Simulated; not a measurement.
Coupled-cluster diagnostics for InAs2⁻.

Geometry of the singlet (r2SCAN-D4/def2-TZVPD):

```csv
atom,x (Å),y (Å),z (Å)
In1,0.000,0.000,0.000
As2,1.224,1.392,1.553
As3,-1.224,-1.392,-1.553
```

In the def2 sets In takes a core potential; there is no spin–orbit coupling. Correlated methods freeze 22 core orbitals; core or outer-core shells of In, As are correlated, in sets that lack core-valence functions. Another isomer (singlet) lies 2.04 eV lower at PBE0-D4/def2-TZVPD; other spin states weren't run for this one.

Estimate the CCSD(T) correlation energy, the shares of MP2 and (T), T1 and the reference's ⟨S²⟩ for: charge -1, singlet, own geometry in def2-TZVPPD; and the rough time on 4 threads of Arm Neoverse V1 on a shared host.


```csv
state,basis,correlation (eV),MP2 share (%),(T) share (%),T1,⟨S²⟩ (pure),wall time,remarks
"charge -1, singlet, own geometry",def2-TZVPPD,-23.218,96.1,5.9,0.029,0.00 (0.00),75 s,"flagged by the program, large T1, restricted SCF unstable"
```
Customary marks for T1 are 0.02 (closed shells), 0.045 (open shells) and about 0.05 (3d metals). T1 exceeds 0.02 in 1 of 1 rows and 0.045 in 0; the higher it lies, the less the single-reference result can be trusted.
